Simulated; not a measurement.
System: C₅H₁₁O (charge 0, doublet). It need not be the lowest isomer of its formula. 
Coordinates optimised at B3LYP-D3(BJ)/def2-TZVP:
```xyz
17

C     -2.7709    -0.5215    -0.3973
C     -1.5723     0.0597     0.2560
C     -0.2921    -0.1005    -0.5660
C      0.9471     0.4499     0.1219
C      2.1850     0.3614    -0.7596
O      1.1223    -0.3025     1.3283
H     -3.7667    -0.2141    -0.1089
H     -2.6794    -1.3651    -1.0691
H     -1.4071    -0.4081     1.2377
H     -1.7413     1.1216     0.4721
H     -0.4097     0.4043    -1.5287
H     -0.1237    -1.1610    -0.7791
H      0.7653     1.5036     0.3792
H      3.0647     0.7486    -0.2389
H      2.0558     0.9463    -1.6727
H      2.3801    -0.6768    -1.0349
H      1.9026     0.0269     1.7863
```
Charge 0, spin multiplicity 2.

Computed values are from the program. Valence correlation only, unless marked. UHF or UKS for open shells. Spin-orbit coupling is left out. Non-relativistic. Basis-set limits of correlation are two-point, X^-3; Hartree-Fock from the larger set. [CCSD(T)-MP2]/basis is that difference in the basis named.

Question: What is the atomisation energy De at RI-MP2/CBS(cc-pVTZ,cc-pVQZ)+[CCSD(T)-MP2]/cc-pVTZ?

Answer: 1588.2 kcal/mol.

Question: What is the T1 diagnostic at CCSD/cc-pVTZ?

Answer: 0.010.

Question: What is the dipole moment at CCSD(T)/aug-cc-pVDZ?

Answer: 1.69 D.

Question: What is the total energy at RI-MP2/CBS(cc-pVTZ,cc-pVQZ)+[CCSD(T)-MP2]/cc-pVTZ?

Answer: -271.9915 Eh.
